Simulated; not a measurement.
The same group exchange along the group B, Al, Ga, In.

Calculated with an electronic-structure code (gas phase, PBE0-D4/def2-TZVP geometries, no zero-point term in ΔE). CCSD(T)/CBS adds triple-zeta CCSD(T) − MP2 to the extrapolated MP2 energy (def2 sets, frozen cores). This one scheme is used for every species. Functionals use def2-TZVPP. Elements past krypton have def2 core potentials. For Ga, Ge, In outer-core shells are correlated without core-valence functions, which leaves a few kJ/mol of doubt a bond. Scalar relativity is left out up to krypton. Each species was taken in one conformer, which may not be the lowest.

```json
{"reaction": "`B[SiH2]F` + `[CH3][GeH3]` → `F[SiH2][CH2][GeH3]` + BH₃", "RPA@PBE/def2-TZVPP (kcal/mol)": "-8.0", "PBE0-D4 (kcal/mol)": "-5.7", "r2SCAN-D4 (kcal/mol)": "-6.1", "ωB97M-V (kcal/mol)": "-8.0"}
{"reaction": "`F[SiH2][AlH2]` + `[CH3][GeH3]` → `F[SiH2][CH2][GeH3]` + `[AlH3]`", "RPA@PBE/def2-TZVPP (kcal/mol)": "-5.0", "PBE0-D4 (kcal/mol)": "-2.3", "r2SCAN-D4 (kcal/mol)": "-3.6", "ωB97M-V (kcal/mol)": "-6.1"}
{"reaction": "`F[SiH2][GaH2]` + `[CH3][GeH3]` → `F[SiH2][CH2][GeH3]` + `[GaH3]`", "RPA@PBE/def2-TZVPP (kcal/mol)": "-1.6", "PBE0-D4 (kcal/mol)": "0.5", "r2SCAN-D4 (kcal/mol)": "-0.4", "ωB97M-V (kcal/mol)": "-2.0"}
{"reaction": "`F[SiH2][InH2]` + `[CH3][GeH3]` → `F[SiH2][CH2][GeH3]` + `[InH3]`", "RPA@PBE/def2-TZVPP (kcal/mol)": "0.7", "PBE0-D4 (kcal/mol)": "2.8", "r2SCAN-D4 (kcal/mol)": "2.0", "ωB97M-V (kcal/mol)": "0.7"}
```

Problem. Give the CCSD(T)/CBS values in the same order. (An estimate is asked.)

Solution. The program gave: -8.0, -5.1, -1.3, 1.4 kcal/mol.

Largest T1 diagnostic: 0.014, for `[InH3]`.

Wall times of runs on species here (4 to 11 atoms): PBE0-D4/def2-TZVPP single point (10 runs), 0.35 to 2.8 s each; B97M-V/def2-TZVPP single point (10 runs), 1 to 8 s each; PBE0-D4/def2-TZVP relaxation (10 runs), 1.1 to 43 s each; PBE0-D4/def2-TZVP vibrational analysis (10 runs), 3.5 s to 2.2 min each. They ran on 2 to 4 threads of various Arm Neoverse and Intel Xeon processors (where recorded). Some hosts were shared, so the times are rough. The program was a development build.
